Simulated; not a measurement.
Input (r2SCAN/def2-TZVPD):

Input:
```yaml
crystal:
  periodic: [false, false, false]
  atoms:
    - {symbol: Pb, position_ang: [-0.00870056, 0.01049205, 0.68829151]}
    - {symbol: Cl, position_ang: [0.88299914, 1.00189484, -1.66475882]}
    - {symbol: Cl, position_ang: [-0.84103175, -1.05250355, -1.65523550]}
basis:
  gaussian:
    orbitals: def2-TZVPD
hamiltonian:
  xc: {name: r2SCAN}
total_charge: -1
magnetization: {spin_polarized: true, initial_magnetization: 1}
```

Output:

```
Functional definition: r2SCAN
integrals: 0.08 GiB planned
956 factors; their error is unknown
mean field: 0.65 GiB planned
mean field evaluation 1: about -30298.3661 eV, gradient 1.1e1 eV
mean field evaluation 2: about -30297.7935 eV, gradient 1.7e1 eV
mean field evaluation 4: about -30298.8263 eV, gradient 1.2e0 eV
mean field evaluation 8: about -30298.8178 eV, gradient 4.5e-2 eV
mean field evaluation 16: about -30298.8178 eV, gradient 4.5e-5 eV
mean field evaluation 32: about -30298.0024 eV, gradient 5.6e0 eV
mean field -30298.81780287 eV, -1113.4610169791 hartree, gradient 3.3e-5 eV, S^2 0.755374; 4 other end points of the search recorded, 0 dependent functions left out
reference -30298.81783879 eV, -1113.4610182993 hartree; 29, 28 occupied and 119, 120 virtual orbitals, 956 factors
Total energy: -30298.81783879 eV, -1113.4610182993 hartree
```

This state (charge -1, doublet) is run at the relaxed geometry of the species with charge 0 and multiplicity 3.
